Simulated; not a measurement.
Species: Mc. Configuration: [Rn] 5f14 6d10 7s2 7p3 (a chosen configuration; the ground configuration is not known). Method: scalar-relativistic Kohn-Sham, PBE, spin-unpolarised, spherical densities, point nucleus; computed with a radial shooting solver on a logarithmic mesh with Libxc functionals.

X-ray form factor f0, the Fourier transform of the density (f0(0) = 115):

sin(theta)/lambda (1/angstrom)  f0 (electrons)
0.05                                   113.322
0.1                                    109.152
0.15                                   103.918
0.2                                     98.448
0.25                                    93.080
0.3                                     87.965
0.4                                     78.759
0.5                                     70.963
0.6                                     64.381
0.8                                     53.931
1                                       46.095
1.25                                    38.918
1.5                                     33.682
2                                       25.937

Run time: the calculation behind this took 0.29 s of wall time on one thread (processor not recorded).
